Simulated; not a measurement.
trisilylamine (H9NSi3), singlet, at a GFN2-xTB geometry. Base run: HF/STO-3G run with an electronic-structure code.

Input for the program:
Input:
```yaml
crystal:
  periodic: [false, false, false]
  atoms:
    - {symbol: Si, position_ang: [0.28868750, 1.64583193, 0.48110053]}
    - {symbol: N, position_ang: [0.02367157, 0.03080070, -0.12298382]}
    - {symbol: Si, position_ang: [-1.60649102, -0.51260279, -0.42424747]}
    - {symbol: Si, position_ang: [1.31079720, -1.14234554, -0.02045228]}
    - {symbol: H, position_ang: [-0.67254000, 2.52656514, -0.17917269]}
    - {symbol: H, position_ang: [0.09677589, 1.68935227, 1.93547175]}
    - {symbol: H, position_ang: [1.65958549, 2.02313901, 0.14362745]}
    - {symbol: H, position_ang: [-2.35105454, 0.61489084, -0.98101789]}
    - {symbol: H, position_ang: [-1.53396418, -1.61402151, -1.38196699]}
    - {symbol: H, position_ang: [-2.23591029, -0.96736359, 0.82112143]}
    - {symbol: H, position_ang: [1.35484269, -1.74248435, 1.31813396]}
    - {symbol: H, position_ang: [1.04980862, -2.17176969, -1.02433519]}
    - {symbol: H, position_ang: [2.56484375, -0.44628347, -0.30058594]}
basis:
  gaussian:
    orbitals: STO-3G
hamiltonian:
  xc: hf
```

Each row names what was changed in the base input (with any setting that the change needs).

```tsv
change	ΔE vs base (eV)	<S^2>
base	0.00	0.000
charge = 1; multiplicity = 2; reference = restricted open-shell	4.52	0.750
reference = unrestricted	0.00	0.000
charge = 0; multiplicity = 3; reference = restricted open-shell	7.67	2.000
charge = -1; multiplicity = 2	10.96	0.757
charge = 1; multiplicity = 2	4.43	0.763
charge = 1; multiplicity = 4	16.93	3.766
charge = 0; multiplicity = 5	20.62	6.004
charge = 2; multiplicity = 1	20.51	0.000
charge = 0; multiplicity = 3	7.66	2.002
```

All states are at the same geometry, so the differences are vertical. Another spin state of an ion may lie lower. Anions depend strongly on diffuse functions, and one that lies above the neutral species isn't bound at this level. A row whose <S^2> is well above S(S+1) is a mixture of spin states.
